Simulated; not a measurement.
A geometry optimisation was started from the structure below. GeCl(OH)3, start shape: square pyramidal with the centre at the apex.

```xyz
8

Ge    -0.0929    -0.1800     0.9131
O      1.6923    -0.1800     0.0806
H      2.4353    -0.1800     0.7042
O     -0.0929     1.6052     0.0806
H     -0.0929     1.6052    -0.8894
O     -1.8781    -0.1800     0.0806
H     -1.8781    -0.1800    -0.8894
Cl    -0.0929    -2.3106    -0.0805
```
Charge 0, spin multiplicity 1.

Task: Where does a relaxation with PBE0/def2-TZVP, restricted take it?

Result: After 22 energy evaluations the energy has fallen by 644.1 kJ/mol and the intended bonds are there, in a shape that is tetrahedral. The end point (C1): minimum.

Final geometry:
Distances (Å): Ge1–O2 1.748, Ge1–O4 1.750, Ge1–O6 1.756, Ge1–Cl8 2.130, O2–H3 0.962, O4–H5 0.961, O6–H7 0.961; angles (°): O2–Ge1–O4 107.3, O2–Ge1–O6 114.7, O2–Ge1–Cl8 106.2, O4–Ge1–O6 106.5, O4–Ge1–Cl8 114.1, O6–Ge1–Cl8 108.4, Ge1–O2–H3 111.4, Ge1–O4–H5 112.2, Ge1–O6–H7 113.1.

Bonds are judged by distance (1.2 times the sum of covalent radii, 1.32 for bridging hydrogen, 1.5 where pieces are held stiffly; atoms across a flat four-ring of two O, N, S or halogen bridges, and doubly bridged s-block atoms, are not joined).
